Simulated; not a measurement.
Consider the redistribution: `C[O][Ge]([F])([Cl])[SeH]` + `C[O][GeH]([OH])[F]` → `C[O][Ge]([OH])([F])[Cl]` + `C[O][GeH]([F])[SeH]`.

Calculated with an electronic-structure code (gas phase, PBE0-D4/def2-TZVP geometries, no zero-point term in ΔE). CCSD(T)/CBS is the MP2 limit (def2-TZVPP, def2-QZVPP) plus CCSD(T) − MP2 in def2-TZVPP, frozen cores. DFT in def2-TZVPP. B3LYP here is the variant with VWN-RPA as its local correlation; programs differ in this. For Ge, Se outer-core shells are correlated without core-valence functions, which leaves a few kJ/mol of doubt a bond. Scalar relativity is left out up to krypton. One conformer a species, not always the lowest.

```tsv
level	ΔE (kJ/mol)	difference from CCSD(T)/CBS
PBE-D4	5.9	-0.6
r2SCAN-D4	4.8	-1.7
PBE0-D4	5.0	-1.5
B3LYP-D4	7.1	0.6
ωB97X-V	5.8	-0.7
ωB97M-V	6.1	-0.4
B2PLYP	6.5	0.0
PBE	5.7	-0.8
r2SCAN	4.7	-1.8
PBE0	4.9	-1.6
B3LYP	6.8	0.3
HF/def2-TZVPP	4.5	-2.0
MP2/def2-TZVPP	6.4	-0.1
SCS-MP2/def2-TZVPP	6.3	-0.2
CCSD/def2-TZVPP	4.9	-1.6
CCSD(T)/def2-TZVPP	5.0	-1.5
HF/def2-QZVPP	4.5	-2.0
MP2/def2-QZVPP	7.2	0.7
SCS-MP2/def2-QZVPP	7.0	0.5
HF/CBS(def2)	4.5	-2.0
MP2/CBS(def2)	7.8	1.3
CCSD/CBS(def2)	6.4	-0.1
CCSD(T)/CBS	6.5	0
```

Largest T1 diagnostic among the species: 0.012.

CCSD(T)/CBS has its own doubt, a few kJ/mol and more with outer-core shells, so smaller differences from it don't rank the levels.

Wall-clock times of runs on species here (10 atoms): PBE-D4/def2-TZVPP single point (4 runs), 2.6 to 6 s each on 2 threads, plus one NVIDIA H100 GPU for one of the runs; PBE0-D4/def2-TZVP relaxation (4 runs), 31 s to 1.9 min each on one NVIDIA H100 GPU, with 2 threads. The processor was AMD EPYC 7R13. The hosts and some GPUs were shared, so the times are rough. The program was a development build.
